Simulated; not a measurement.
Q: Es3+, 96 electrons, occupied as [Rn] 5f8 7s2 (not the ground configuration). Method: scalar-relativistic Kohn-Sham, r2SCAN, spin-polarised, spherical densities, finite nucleus; open shells are filled with parallel spins first (spin-orbit coupling, left out, can overturn this in heavy ions); meta-GGA in the generalised Kohn-Sham scheme; Fermi nuclear charge, rms radius 5.85 fm (estimated from 0.836 A^(1/3) + 0.57 fm); computed with a radial shooting solver on a logarithmic mesh with Libxc functionals. Some entries of the table are withheld. Estimate them.

orbital  occ.  eigenvalue (eV)  r(max) (bohr)  <1/r> (bohr^-1)
1s down     1        -139182.8       0.007063            140.8
1s up       1        -139182.7       0.007063            140.8
2s up       1        -26862.27        0.04295            33.28
2s down     1        -26862.27        0.04295            33.28
2p up       3        -21699.21        0.03756            26.56
2p down     3        -21699.19        0.03756            26.56
3s up       1        -6991.003         0.1222            12.18
3s down     1        -6989.653         0.1222            12.18
3p up       3        -5577.716         0.1268            10.32
3p down     3        -5576.277         0.1268            10.32
3d up       5        -4483.775         0.1042            9.471
3d down     5        -4482.672         0.1042            9.472
4s up       1        -1898.770         0.2712            5.333
4s down     1        -1898.167         0.2712            5.330
4p up       3        -1437.077         0.2932            4.601
4p down     3        -1436.720         0.2933            4.599
4d up       5        -1018.303         0.2958            4.148
4d down     5        -1017.830         0.2959            4.147
4f up       7        -593.1017         0.2539            3.805
4f down     7        -592.0100         0.2541            3.804
5s up       1        -473.1585         0.5549            2.445
5s down     1        -469.5093         0.5534            2.458
5p up       3        -326.6740         0.6196            2.089
5p down     3        -321.6854         0.6175            2.101
5d up       5        -183.3360         0.6897            1.765
5d down     5        -177.5138         0.6872            1.773
6s up       1        -102.2395          1.145            1.086
6s down     1         -98.1392          1.152            1.065
6p up       3              (1)          1.357              (2)
6p down     3              (3)          1.373              (4)
5f up       7         -50.2249         0.8258            1.285
5f down     1         -44.7527         0.8268            1.266
7s up       1         -28.4405          2.582           0.4565
7s down     1         -27.8087          2.635           0.4484

A: 
(1) 6p up eigenvalue (eV): -64.0653
(2) 6p up <1/r> (bohr^-1): 0.8710
(3) 6p down eigenvalue (eV): -61.4555
(4) 6p down <1/r> (bohr^-1): 0.8500

Time and hardware: the calculation behind this took 0.25 s on one thread (processor not recorded).
